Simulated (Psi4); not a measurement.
The aim was a calculation of Cl$_{5}$W, doublet, at a GFN2-xTB geometry (such geometries of metal compounds can be far from the true shape) (core potentials on W) with MN15/def2-SVP (Psi4 1.11).

Psi4 was given this input:
```
memory 2 GB

molecule mol {
0 2
  W    -0.000000    0.000000   -0.000000
  Cl    1.845527   -0.408177   -1.167973
  Cl    0.962335   -0.981487    1.863601
  Cl   -0.962335    0.981487   -1.863601
  Cl   -1.635958   -1.502506    0.053472
  Cl   -0.209570    1.910682    1.114501
}

set basis def2-svp
set reference uks
set maxiter 2

energy('mn15')
print_variables()
```

It wrote (shortened):

```
    Irrep   Nso     Nmo
   -------------------------
     A        122     122
   -------------------------
    Total     122     122
   -------------------------

  ==> Iterations <==

                           Total Energy        Delta E     RMS |[F,P]|

   @DF-UKS iter SAD: -2366.48023334177333   -2.36648e+03   0.00000e+00
   @DF-UKS iter   1: -2366.41637490373159    6.38584e-02   7.19054e-03 ADIIS/DIIS
   @DF-UKS iter   2: -2362.10281488558849    4.31356e+00   2.48693e-02 ADIIS/DIIS

PsiException: Could not converge SCF iterations in 2 iterations.

  Failed to converge.

Traceback (most recent call last):
  File "psi4", line 375, in <module>
  File "<string>", line 28, in <module>
  File "site-packages/psi4/driver/driver.py", line 533, in energy
  File "site-packages/psi4/driver/procrouting/proc.py", line 2760, in run_scf
  File "site-packages/psi4/driver/procrouting/proc.py", line 2047, in scf_helper
  File "site-packages/psi4/driver/procrouting/scf_proc/scf_iterator.py", line 93, in scf_compute_energy
  File "site-packages/psi4/driver/procrouting/scf_proc/scf_iterator.py", line 86, in scf_compute_energy
  File "site-packages/psi4/driver/procrouting/scf_proc/scf_iterator.py", line 609, in scf_iterate

psi4.driver.p4util.exceptions.SCFConvergenceError: Could not converge SCF iterations in 2 iterations.

Printing out the relevant lines from the Psithon --> Python processed input file:
    ""","mol")
    core.IO.set_default_namespace("mol")
    core.set_global_option("BASIS", "def2-svp")
    core.set_global_option("REFERENCE", "uks")
    core.set_global_option("MAXITER", 2)
--> energy('mn15')
    print_variables()

!-----------------------------------------------------!
!                                                     !
!  Could not converge SCF iterations in 2 iterations. !
!                                                     !
!-----------------------------------------------------!
```

### Question
Find the mistake and give the fix.

### Answer
maxiter is too small. The run doesn't converge: `Could not converge SCF iterations in 2 iterations.`. Mend: leave the default.
```diff
 set reference uks
-set maxiter 2
```
The mended run converges to -2366.86527 Eh.
